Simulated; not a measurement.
**Molecular dynamics of Al**

The input (input.yaml):

```yaml
crystal:
  lattice:
    - [8.08, 0.0, 0.0]
    - [0.0, 8.08, 0.0]
    - [0.0, 0.0, 8.08]
  atoms:
    - { symbol: Al, position: [0.0, 0.0, 0.0] }
    - { symbol: Al, position: [0.0, 0.25, 0.25] }
    - { symbol: Al, position: [0.25, 0.0, 0.25] }
    - { symbol: Al, position: [0.25, 0.25, 0.0] }
    - { symbol: Al, position: [0.0, 0.0, 0.5] }
    - { symbol: Al, position: [0.0, 0.25, 0.75] }
    - { symbol: Al, position: [0.25, 0.0, 0.75] }
    - { symbol: Al, position: [0.25, 0.25, 0.5] }
    - { symbol: Al, position: [0.0, 0.5, 0.0] }
    - { symbol: Al, position: [0.0, 0.75, 0.25] }
    - { symbol: Al, position: [0.25, 0.5, 0.25] }
    - { symbol: Al, position: [0.25, 0.75, 0.0] }
    - { symbol: Al, position: [0.0, 0.5, 0.5] }
    - { symbol: Al, position: [0.0, 0.75, 0.75] }
    - { symbol: Al, position: [0.25, 0.5, 0.75] }
    - { symbol: Al, position: [0.25, 0.75, 0.5] }
    - { symbol: Al, position: [0.5, 0.0, 0.0] }
    - { symbol: Al, position: [0.5, 0.25, 0.25] }
    - { symbol: Al, position: [0.75, 0.0, 0.25] }
    - { symbol: Al, position: [0.75, 0.25, 0.0] }
    - { symbol: Al, position: [0.5, 0.0, 0.5] }
    - { symbol: Al, position: [0.5, 0.25, 0.75] }
    - { symbol: Al, position: [0.75, 0.0, 0.75] }
    - { symbol: Al, position: [0.75, 0.25, 0.5] }
    - { symbol: Al, position: [0.5, 0.5, 0.0] }
    - { symbol: Al, position: [0.5, 0.75, 0.25] }
    - { symbol: Al, position: [0.75, 0.5, 0.25] }
    - { symbol: Al, position: [0.75, 0.75, 0.0] }
    - { symbol: Al, position: [0.5, 0.5, 0.5] }
    - { symbol: Al, position: [0.5, 0.75, 0.75] }
    - { symbol: Al, position: [0.75, 0.5, 0.75] }
    - { symbol: Al, position: [0.75, 0.75, 0.5] }
basis:
  ecutwfc: 420.0
kpoints:
  mp_grid: { grid: [2, 2, 2] }
hamiltonian:
  xc: pbe
scf:
  occupations: { method: fermi_dirac, width: 0.1 }
  lower_state_search: "off"
md:
  timestep: 2
  n_steps: 300
  ensemble: nve
  temperature: 1200
  initial_velocities: maxwell_boltzmann
  seed: 3
```

Run as:

```bash
$ dft run input.yaml --threads 8 --pin off --max-ram 20480MiB --backend cpu --events-out ev --progress --plain --runs-dir out
```

It starts from a structure without forces on its atoms.

Output, in part (step lines):

```
md step     0: t =     0.00 fs  T =  1200.0 K  F+E_penalty+E_count = -17200.07713692 eV  E_kin = 4.808472 eV  conserved = -17195.26866496 eV  (6 SCF iters)
md step     1: t =     2.00 fs  T =  1193.6 K  F+E_penalty+E_count = -17200.05149519 eV  E_kin = 4.782936 eV  conserved = -17195.26855905 eV  (6 SCF iters)
md step     2: t =     4.00 fs  T =  1174.7 K  F+E_penalty+E_count = -17199.97567086 eV  E_kin = 4.707260 eV  conserved = -17195.26841094 eV  (6 SCF iters)
md step     3: t =     6.00 fs  T =  1143.9 K  F+E_penalty+E_count = -17199.85196165 eV  E_kin = 4.583750 eV  conserved = -17195.26821185 eV  (6 SCF iters)
md step     4: t =     8.00 fs  T =  1102.0 K  F+E_penalty+E_count = -17199.68361594 eV  E_kin = 4.415665 eV  conserved = -17195.26795112 eV  (6 SCF iters)
md step     5: t =    10.00 fs  T =  1050.0 K  F+E_penalty+E_count = -17199.47495337 eV  E_kin = 4.207333 eV  conserved = -17195.26762044 eV  (4 SCF iters)
md step     6: t =    12.00 fs  T =   989.3 K  F+E_penalty+E_count = -17199.23144711 eV  E_kin = 3.964229 eV  conserved = -17195.26721794 eV  (3 SCF iters)
md step     7: t =    14.00 fs  T =   921.6 K  F+E_penalty+E_count = -17198.95973515 eV  E_kin = 3.692988 eV  conserved = -17195.26674685 eV  (3 SCF iters)
[... lines left out ...]
```

The steps, from the saved trajectory:

```tsv
time (fs)	T (K)	potential energy less start (eV)	conserved less start (meV/atom)
0.0	1200	0.000	0.00
20.0	697	2.020	0.11
40.0	294	3.634	0.14
60.0	357	3.381	0.10
80.0	429	3.092	0.11
100.0	576	2.502	0.10
120.0	658	2.175	0.11
140.0	741	1.844	0.09
160.0	658	2.173	0.09
180.0	517	2.742	0.10
200.0	476	2.903	0.10
220.0	597	2.420	0.09
240.0	663	2.154	0.07
260.0	589	2.453	0.12
280.0	653	2.192	0.07
300.0	528	2.695	0.11
320.0	591	2.445	0.10
340.0	724	1.911	0.06
360.0	617	2.340	0.08
380.0	471	2.925	0.12
400.0	589	2.450	0.07
420.0	676	2.103	0.08
440.0	617	2.340	0.08
460.0	558	2.577	0.10
480.0	615	2.345	0.07
500.0	577	2.501	0.10
520.0	615	2.346	0.09
540.0	585	2.467	0.08
560.0	544	2.634	0.10
580.0	622	2.321	0.08
600.0	637	2.259	0.06
```

All steps were run. The conserved energy stayed within 0.18 meV per atom of its start (net change 0.064 meV per atom), so the integration is sound. The temperature averaged 0.50 of the 1200 K drawn at the start: a run that starts near a minimum puts about half its kinetic energy into the potential. A run of 0.6 ps of so small a system gives no equilibrium averages. Limits of this set-up: coarse k mesh.

Mean squared displacements from the first frame to the last, about the centre of mass: Al 0.05 Å².

Last frame:

```xyz
32
Lattice="8.0800 0.0000 0.0000 0.0000 8.0800 0.0000 0.0000 0.0000 8.0800" Properties=species:S:1:pos:R:3
Al 0.014 0.064 -0.007
Al -0.088 1.993 2.016
Al 1.867 -0.115 2.171
Al 2.021 1.927 0.109
Al -0.216 -0.230 4.168
Al 0.269 1.960 5.983
Al 1.918 0.025 6.000
Al 2.102 2.040 3.884
Al 0.097 3.869 -0.064
Al -0.002 5.843 1.886
Al 2.150 4.106 2.053
Al 1.951 6.225 -0.009
Al 0.087 4.225 4.069
Al -0.141 6.017 6.216
Al 1.949 3.990 6.029
Al 2.078 6.117 3.928
Al 4.139 0.084 0.006
Al 3.943 1.946 1.982
Al 6.295 0.033 1.964
Al 6.214 2.113 0.024
Al 4.265 0.152 4.327
Al 3.908 2.218 6.145
Al 6.125 -0.157 6.251
Al 6.181 2.141 3.777
Al 3.935 4.089 0.099
Al 4.068 6.235 2.170
Al 6.247 4.133 1.881
Al 5.880 5.940 -0.029
Al 3.931 4.048 3.984
Al 3.848 5.958 6.084
Al 6.139 3.973 5.911
Al 5.789 5.997 3.952
```

Time of the run: 5.8 min on 8 CPU threads of a shared host.
